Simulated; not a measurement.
Spin states of [HfBr3]+ ([Br][Hf+]([Br])[Br]). Each multiplicity (1, 3) was relaxed separately from this start (or a copy with other small noise):

```xyz
4

Hf    -0.3472     0.2720     0.5595
Br    -1.6061    -1.4836    -0.5289
Br     0.0734     1.9235    -1.1422
Br     1.8798    -0.7120     1.1115
```

Charge 1. Energies are electronic, without zero-point terms. Only these multiplicities were tried. The multiplicity alone is fixed; the spatial state is the one that the search reached.

Question: Give the order of the spin states from PBE/def2-TZVP with def2 ECPs (unrestricted).

Answer: Singlet < triplet. The singlet lies lowest; the triplet follows 63.8 kcal/mol above it.

| state | ΔE (kcal/mol) | <S²> | point group | bonding | Hessian |
|---|---|---|---|---|---|
| singlet | 0.0 | 0.00 | C3v | same bonds, pyramidal, angles summing to 325° | minimum |
| triplet | 63.8 | 2.00 | D3h | same bonds, trigonal planar | minimum |

- singlet: distances Hf1–Br2 2.421 Å, Hf1–Br3 2.421 Å, Hf1–Br4 2.421 Å; angles at Hf1 108, 108, 108°.
- triplet: distances Hf1–Br2 2.511 Å, Hf1–Br3 2.511 Å, Hf1–Br4 2.510 Å; angles at Hf1 120, 120, 120°.

Spin–orbit coupling is left out, which matters for heavy atoms.
